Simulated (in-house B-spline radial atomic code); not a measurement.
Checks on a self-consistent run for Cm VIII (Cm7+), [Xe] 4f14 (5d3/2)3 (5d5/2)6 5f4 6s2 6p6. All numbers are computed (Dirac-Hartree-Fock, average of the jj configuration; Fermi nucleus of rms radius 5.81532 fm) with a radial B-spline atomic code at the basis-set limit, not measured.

```
orbital       q       ε (Eh)     <1/r>         <r²>  small-component weight
  1s1/2       2  -4752.15539   132.363  0.000231815                 0.14068
  2s1/2       2   -912.79216   33.8029   0.00338786                0.033463
  2p1/2       2   -880.69764   33.7454   0.00231592                0.033621
  2p3/2       4   -706.36703   23.9324   0.00347301                0.027924
  3s1/2       2   -239.93406   12.2495    0.0219156                0.011577
  3p1/2       2   -225.31982   12.1493    0.0196307                0.011532
  3p3/2       4   -184.31075    9.5583    0.0256641               0.0098728
  3d3/2       4   -161.52363   9.44014    0.0192092               0.0097256
  3d5/2       6   -153.48320    8.9408    0.0207998               0.0093194
  4s1/2       2    -67.42967   5.24507     0.100608               0.0042505
  4p1/2       2    -60.69809   5.13392    0.0999309               0.0041499
  4p3/2       4    -49.64801   4.27318     0.125417               0.0035563
  4d3/2       4    -38.96464   4.08524     0.123872               0.0033218
  4d5/2       6    -36.97182   3.91528     0.131529               0.0031794
  4f5/2       6    -22.90470    3.6523     0.122193               0.0028156
  4f7/2       8    -22.37692   3.58628     0.126076               0.0027528
  5s1/2       2    -18.87790   2.34553     0.420986               0.0014021
  5p1/2       2    -16.00365   2.24103     0.451276               0.0013138
  5p3/2       4    -13.30380   1.92552     0.561033               0.0011057
  5d3/2       3     -9.03271   1.72021     0.680951              0.00091723
  5d5/2       6     -8.60953   1.65128     0.724459              0.00086297
  5f5/2  1.7143     -4.02468    1.2618      1.20448              0.00053412
  5f7/2  2.2857     -4.01617   1.24869       1.2246              0.00052665
  6s1/2       2     -5.78172   1.05617      1.80433              0.00039996
  6p1/2       2     -4.74364  0.977629      2.07599              0.00035284
  6p3/2       4     -4.11844  0.856155      2.56841              0.00029067
```

Electron-electron repulsion V_ee = 10753.6392 hartree.

Problem. What total energy follows from the eigenvalues?

Solution. The eigenvalues count the repulsion twice, so E = Σqε - V_ee = -20555.821 - 10753.639 = -31309.460 hartree; the run printed -31309.460.

Problem. Does the Dirac virial theorem hold?

Solution. For a point nucleus E = -2c²Σq·w, with w the small-component weight. Here Σq·w = 0.83263 and c = 137.0360, so the ratio E/(-2c²Σq·w) is 1.001205; the finite nucleus accounts for the departure from 1.

Problem. What diamagnetic shielding (Lamb formula) and susceptibility (Langevin formula) do the radii give?

Solution. σ = (α²/3)Σq<1/r> = 846.728/(3·137.036²) = 15030 ppm, and χ = -0.79199×10⁻⁶·Σq<r²> = -29.79×10⁻⁶ cm³/mol with Σq<r²> = 37.619 bohr². Both are non-relativistic formulas without the paramagnetism of open shells; for so heavy an element the full relativistic shielding is larger by tens of per cent and can be twice as large.

Time and hardware: the calculation behind this took 1.7 s (wall time) on one thread (processor not recorded).
